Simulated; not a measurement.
All-electron atom: neutral seaborgium in [Rn] 5f14 6d4 7s2. All-electron calculation, scalar-relativistic Kohn-Sham, exchange-only LDA, spin-polarised, spherical densities, finite nucleus; open shells are filled with parallel spins first (spin-orbit coupling, left out, can overturn this in heavy ions); Fermi nuclear charge, rms radius 5.97 fm (estimated from 0.836 A^(1/3) + 0.57 fm). Program: a radial shooting solver on a logarithmic mesh with Libxc functionals.

Unscreened Slater integrals over Kohn-Sham orbitals (hartree). They are taken over the spin-up orbitals.

\begin{tabular}{lr}
integral & value \\ \hline
F0(6d,6d) & 0.38808 \\
F2(6d,6d) & 0.19786 \\
F4(6d,6d) & 0.12905 \\
F0(6d,7s) & 0.33434 \\
G2(6d,7s) & 0.13302 \\
F0(6d,5f) & 0.50193 \\
F2(6d,5f) & 0.13465 \\
F4(6d,5f) & 0.065170 \\
G1(6d,5f) & 0.054298 \\
G3(6d,5f) & 0.044259 \\
G5(6d,5f) & 0.034371 \\
F0(6d,6p) & 0.47074 \\
F2(6d,6p) & 0.21078 \\
G1(6d,6p) & 0.22434 \\
G3(6d,6p) & 0.13950 \\
F0(7s,7s) & 0.30481 \\
F0(7s,5f) & 0.39111 \\
G3(7s,5f) & 0.016572 \\
F0(7s,6p) & 0.37516 \\
G1(7s,6p) & 0.040500 \\
F0(5f,5f) & 1.0454 \\
F2(5f,5f) & 0.52470 \\
F4(5f,5f) & 0.34599 \\
F6(5f,5f) & 0.25552 \\
F0(5f,6p) & 0.76121 \\
F2(5f,6p) & 0.31342 \\
G2(5f,6p) & 0.17363 \\
G4(5f,6p) & 0.13285 \\
F0(6p,6p) & 0.65286 \\
F2(6p,6p) & 0.35652 \\
\end{tabular}

Derived for the open shells (J is the average intra-shell exchange parameter used in DFT+U). 6d: Racah B = F2/49 - 5 F4/441 = 0.002575 hartree, C = 35 F4/441 = 0.01024 hartree, C/B = 3.98, F4/F2 = 0.652, J = (F2 + F4)/14 = 0.02335 hartree.

Time and hardware: the calculation behind this took 0.38 s on one thread (processor not recorded).
